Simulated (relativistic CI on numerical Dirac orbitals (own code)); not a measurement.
Calculated at this level of theory: Dirac-Coulomb-Breit CI, KLI orbitals optimised for each configuration, model QED (radiative potential, 1s self-energy scaled to tabulated hydrogen-like ionisation energies up to Z = 110 and extrapolated), unscaled Slater integrals (own radial code, finite nucleus).

The strongest absorption lines from the ground level of an ion, among the configurations computed and to levels below about 1120 eV (vacuum wavelength in nm, gf): 2.0005 (1.7), 2.1924 (2), 2.1973 (5.2), 2.2010 (6.1), 2.4756 (2.9), 2.4802 (0.7), 2.5600 (0.92), 4.9035 (2.6).

(1) Which ion is it?
A. Mt⁴⁴⁺
B. Ts⁵⁰⁺
C. Nh⁴⁸⁺
D. Ts⁵²⁺

Answers

(1) D. Ts⁵²⁺ has 65 electrons and the ground level 4f14 5s2 5p3 2P°_3/2; the strongest line goes to 4f14 5s2 5p2 5d 2D_5/2. The pattern of lines fixes the number of electrons, and along that sequence the line energies rise steadily with the charge (about as its square where n changes within one kind of shell, about linearly where n is kept but much faster in heavy ions where fine structure, which grows about as Z⁴, sets the gap, and irregularly where shells cross), which fixes Z. Configurations outside the model, such as inner-shell arrays, can give stronger lines. At this charge energies of transitions that change n are usually good to better than 1 %, and those within a shell (Δn = 0) to a few per cent.

LS names give the leading component of a level, which can be under half, so a name can repeat, a term be missing and a line seem to break the LS rules.

Time and hardware: the calculation behind this needed 0.93 s of wall time on one thread (processor not recorded).
